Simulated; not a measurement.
`FC[CH2][ZnH]` + `NBO` → `NBOCF` + `[CH3][ZnH]`  (substitution at a C–C bond)

Gas-phase electronic energies from the program, PBE0-D4/def2-TZVP geometries. CBS: MP2 limit from def2 TZ/QZ plus the TZ coupled-cluster correction, frozen cores. This one scheme is used for every species. Scalar relativity is left out up to krypton. One conformer a species, not always the lowest.

| species | SCS-MP2/def2-QZVPP energy (Eh) |
| --- | --- |
| `FC[CH2][ZnH]` | -1957.11719 |
| `NBO` | -157.10170 |
| `NBOCF` | -295.48037 |
| `[CH3][ZnH]` | -1818.73139 |

(1) Work out ΔE.

Largest T1 diagnostic among the species: 0.014.

Answers

(1) ΔE = (-295.48037) + (-1818.73139) − (-1957.11719) − (-157.10170) = 0.00713 Eh = +18.7 kJ/mol. CCSD(T)/CBS gives +20.5 kJ/mol.

In def2-TZVPP, CCSD(T) changes the Hartree–Fock value by +9.8 kJ/mol (the triples alone add +0.6 kJ/mol) and MP2 changes it by +12.4 kJ/mol.

Wall times of runs on species here: PBE0-D4/def2-TZVP vibrational analysis (3 runs), 20 to 98 s each. They ran on 2 to 4 threads of Arm Neoverse V2 (where recorded). Some shared hosts; development build.
